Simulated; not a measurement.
All-electron atom: the curium ion Cm5+ in [Rn] 5f5. Method: Dirac Kohn-Sham, BLYP, spin-unpolarised, spherical densities, point nucleus; open shells fill j = l - 1/2 first; computed with a radial shooting solver on a logarithmic mesh with Libxc functionals.

Radial electron density D(r) = 4 pi r^2 rho(r):

| r (bohr) | D(r) (e/bohr) |
|---|---|
| 0.0005244 | 12.93 |
| 0.0006994 | 18.84 |
| 0.0009403 | 27.41 |
| 0.001254 | 38.89 |
| 0.001686 | 54.53 |
| 0.002249 | 73.71 |
| 0.002999 | 96.11 |
| 0.004033 | 120.2 |
| 0.005379 | 140.3 |
| 0.007231 | 151.9 |
| 0.009645 | 150.6 |
| 0.01297 | 139.6 |
| 0.0173 | 133.0 |
| 0.02307 | 145.8 |
| 0.03101 | 175.2 |
| 0.04136 | 187.4 |
| 0.05561 | 165.2 |
| 0.07417 | 153.6 |
| 0.09893 | 179.2 |
| 0.133 | 169.1 |
| 0.1774 | 120.7 |
| 0.2385 | 128.8 |
| 0.3181 | 123.0 |
| 0.4243 | 67.20 |
| 0.5704 | 45.90 |
| 0.7608 | 37.10 |
| 1.023 | 21.35 |
| 1.364 | 12.67 |
| 1.834 | 5.494 |
| 2.447 | 1.180 |
| 3.263 | 0.09837 |
| 4.387 | 0.002004 |

D(r) has 4 maxima, at r = 0.00809, 0.0394, 0.111, 0.271 bohr, and minima at 0.0170, 0.0696, 0.195 bohr, inside which lie 2.10, 10.84, 30.20 electrons.

Run time: the calculation behind this needed 0.2 s of wall time on one thread (processor not recorded).
